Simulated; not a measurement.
C$_{2}$H$_{7}$BO$_{2}$Si. The species carries charge 0 and has multiplicity 1. The bonds changed during the relaxation, so this is another structure than the one it started from. The geometry is a stationary point of PBE0-D4/def2-TZVP. It is one conformer, not always the lowest.

```xyz
13

O     0.273    1.075   -1.909
C     0.332    1.235   -0.419
B    -0.932    0.600   -0.927
C     0.144   -0.190   -0.066
O     1.102   -1.066   -0.701
Si   -0.228   -0.619    1.715
H     0.838    0.296   -2.091
H     0.911    2.072   -0.058
H    -2.069    0.747   -1.214
H     0.651   -1.890   -0.904
H     0.960   -0.453    2.594
H    -0.648   -2.046    1.765
H    -1.334    0.238    2.216
```

Task: What is the dipole moment at PBE/def2-TZVPP? (An estimate is asked.)

Result: The calculation gave: 1.22 D, with components (0.56, -0.73, -0.80) D in this frame, pointing from negative to positive charge.

Task: And with r2SCAN, B3LYP, ωB97M-V? (An estimate is asked.)

Result: Computed: r2SCAN 1.17 D, B3LYP 1.07 D, ωB97M-V 1.09 D.

Task: Give the Mulliken charges with PBE, B3LYP, ωB97M-V in def2-TZVPP. (An estimate is asked.)

Result: Computed: 
| atom | PBE | B3LYP | ωB97M-V |
| --- | --- | --- | --- |
| O1 | -0.16 | -0.23 | -0.20 |
| C2 | -0.03 | -0.03 | -0.03 |
| B3 | -0.15 | -0.08 | -0.11 |
| C4 | 0.09 | 0.03 | -0.07 |
| O5 | -0.34 | -0.39 | -0.37 |
| Si6 | 0.18 | 0.26 | 0.18 |
| H7 | 0.22 | 0.23 | 0.22 |
| H8 | 0.13 | 0.15 | 0.15 |
| H9 | 0.03 | 0.06 | 0.12 |
| H10 | 0.21 | 0.20 | 0.20 |
| H11 | -0.05 | -0.07 | -0.03 |
| H12 | -0.06 | -0.08 | -0.04 |
| H13 | -0.05 | -0.06 | -0.02 |

B3LYP here is the variant with VWN-RPA as its local correlation; programs differ in this.

Wall times of runs on this molecule (13 atoms): PBE0-D4/def2-TZVPP single point, 4.2 s; wB97M-V/def2-TZVPP single point, 16 s; PBE0-D4/def2-TZVP relaxation, 55 s. They ran on 4 threads of Arm Neoverse V1. The hosts were shared with other jobs. The program was a development build.
